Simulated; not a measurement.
Energy profile

The step: CH₆OSi ([CH3][SiH2][OH]) + CH₄ → C₂H₈Si (C[SiH2]C) + H₂O; bonds formed: Si1–C7, O2–H6; bonds broken: Si1–O2, H6–C7 (atoms numbered as in the saddle structure below).

```
14
angstrom
Si -0.8035 0.2023 -0.3156
O -0.1766 1.7015 0.6309
H -0.9711 0.0796 -1.7924
H -2.2006 0.6592 0.0462
C -0.6762 -1.3990 0.6517
H 0.7457 1.2022 0.2911
C 1.3562 0.3124 -0.7801
H -0.4068 1.7767 1.5656
H -1.6439 -1.9065 0.6484
H 0.0844 -2.0780 0.2651
H -0.4300 -1.1877 1.6975
H 1.3596 -0.7197 -1.1327
H 2.2450 0.3935 -0.1336
H 1.5176 0.9639 -1.6420
```

Electronic energies by CCSD(T) at an estimated basis limit (MP2 extrapolated from triple and quadruple zeta, plus CCSD(T) − MP2 in triple zeta), on PBE0-D4/def2-TZVP structures; C2H10OSi, singlet; no counterpoise correction. Basis: def2-TZVPP and def2-QZVPP; cores frozen in the correlated methods. Extrapolation: Hartree–Fock as exp(−7.88 √X), correlation as X^−2.97.

(1) Give the profile in kJ/mol, counted from the separated reactants. (To be estimated.)

No T1 diagnostic of these runs exceeds 0.011.

Answers

(1) By the calculation:
```tsv
point	kJ/mol
separated: CH6OSi (linked as [CH3][SiH2][OH]; Si1, O2, H3, H4, C5, H8, H9, H10, H11; singlet) + CH4 (H6, C7, H12, H13, H14; singlet)	0.0
start structure	-5.4
saddle	298.2
end structure	84.5
separated: C2H8Si (linked as [CH3][SiH2][CH3]; Si1, H3, H4, C5, C7, H9, H10, H11, H12, H13, H14; singlet) + H2O (O2, H6, H8; singlet)	94.9
```

For scale, one of the runs: CCSD(T)/def2-TZVPP, 275 basis functions, launched by `dft run in.yaml --threads 8 --pin off --events-out ev --progress --plain --max-ram 19148MiB`. Hardware: 8 CPU threads of an Arm Neoverse V1, shared host. Wall time 110 s; peak host memory 7.6 GiB.
